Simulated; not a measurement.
A set of 12 reactions (atomization), with CCSD(T)/CBS values in kJ/mol:

```csv
reaction,ΔE
`FC(Cl)(Br)I` → Br• + C• + Cl• + F• + I•,1326.4
`SB1N=CO1` → B• + C• + 2 H• + N• + O• + S•,2903.2
`N[Si]1(Cl)OCS1` → C• + Cl• + 4 H• + N• + O• + S• + Si•,3810.5
`C[Si]([AlH2])([SiH3])Cl` → Al• + C• + Cl• + 8 H• + 2 Si•,4011.1
`[BH2-]1[F+][BH2-][F+]1` → 2 B• + 2 F• + 4 H•,2870.3
`C[SiH](O)[SiH2]O` → C• + 8 H• + 2 O• + 2 Si•,4674.3
`OB[N]([InH2])[GeH2][SH]` → B• + Ge• + 7 H• + In• + N• + O• + S•,4139.8
`B1[CH2][GeH2][O]1` → B• + C• + Ge• + 5 H• + O•,3317.8
`N=CC1(F)C[SiH2]1` → 3 C• + F• + 6 H• + N• + Si•,4572.1
`[SiH3]C([SiH3])[SiH3]` → C• + 10 H• + 3 Si•,4412.8
`N[Si](O)(Cl)Br` → Br• + Cl• + 3 H• + N• + O• + Si•,2883.8
`CCO[SiH2]OC` → 3 C• + 10 H• + 2 O• + Si•,6148.6
```

Computed with an electronic-structure code on PBE0-D4/def2-TZVP structures; ΔE is electronic, products minus reactants. CCSD(T)/CBS adds triple-zeta CCSD(T) − MP2 to the extrapolated MP2 energy (def2 sets, frozen cores). This one scheme is used for every species, atoms too. Functionals use def2-TZVPP. B3LYP here is the variant with VWN-RPA as its local correlation; programs differ in this. No spin–orbit coupling; open shells (•) take unrestricted orbitals. Spin–orbit coupling would lower the free atoms: a little for Al, B, C, Cl, F, O, S, Si; clearly for Br, Ge; strongly for I, In. Elements past krypton have def2 core potentials. Bonds to Br, Ge, I, In are less sure, by a few kJ/mol each and by 10 to 20 or more in all where they break to atoms, as the def2 sets lack core-valence functions. Scalar relativity is left out up to krypton. Each species was taken in one conformer, which may not be the lowest. Close contacts that the SMILES don't draw, and that count in the energies: S···In 2.80 Å in `OB[N]([InH2])[GeH2][SH]`.

Problem. Give the mean, mean absolute and largest difference (level minus CCSD(T)/CBS, kJ/mol) for: PBE0-D4, B3LYP-D4, ωB97X-V, ωB97M-V, B2PLYP, PBE0, B3LYP, SCS-MP2/def2-TZVPP, CCSD(T)/def2-TZVPP, HF/def2-QZVPP, MP2/def2-QZVPP, HF/CBS(def2), MP2/CBS(def2), CCSD/CBS(def2). (An estimate is asked.)

Solution. The program gave:
```
             level     mean  mean absolute  largest
           PBE0-D4    -12.0           32.3    -61.9
          B3LYP-D4    -17.4           24.2    -46.8
           ωB97X-V     13.6           17.7     37.0
           ωB97M-V      7.7           14.9     46.9
            B2PLYP    -55.6           55.6    -90.7
              PBE0    -34.1           45.4    -89.4
             B3LYP    -59.5           59.5   -110.4
SCS-MP2/def2-TZVPP    -59.1           59.1    -88.1
CCSD(T)/def2-TZVPP   -106.0          106.0   -150.0
     HF/def2-QZVPP  -1047.7         1047.7  -1588.9
    MP2/def2-QZVPP     23.8           43.2     80.2
      HF/CBS(def2)  -1046.8         1046.8  -1587.3
     MP2/CBS(def2)     66.9           72.4    119.0
    CCSD/CBS(def2)    -60.3           60.3    -86.5
```

The largest T1 diagnostic in the set is 0.018, for Al• (customary mark 0.045).

CCSD(T)/CBS is a level of theory with its own doubt, and the functionals carry their triple-zeta basis error, so these figures describe this set and don't rank the functionals.

Wall-clock times of runs on species here (5 to 16 atoms): PBE0-D4/def2-TZVPP single point (12 runs), 1.7 to 7.5 s each on 2 to 4 threads, plus one NVIDIA H100 GPU for 2 of the runs; B97M-V/def2-TZVPP single point (8 runs), 4.5 to 14 s each on 2 to 4 threads, plus one NVIDIA H100 GPU for 2 of the runs; wB97X-V/def2-TZVPP single point (12 runs), 3.9 to 15 s each on 2 to 4 threads, plus one NVIDIA H100 GPU for 2 of the runs; MP2/def2-QZVPP single point (12 runs), 3.8 to 36 s each on 2 to 4 threads, plus one NVIDIA H100 GPU for 3 of the runs; PBE0-D4/def2-TZVP relaxation (12 runs), 9.5 s to 5.1 min each on 2 to 4 threads, plus one NVIDIA H100 GPU for 3 of the runs; CCSD(T)/def2-TZVPP single point (12 runs), 3.1 s to 15 min each on 2 to 4 threads, plus one NVIDIA H100 GPU for 3 of the runs. They ran on various AMD EPYC and Arm Neoverse processors (where recorded). Some hosts and some GPUs were shared, so the times are rough. The program was a development build.
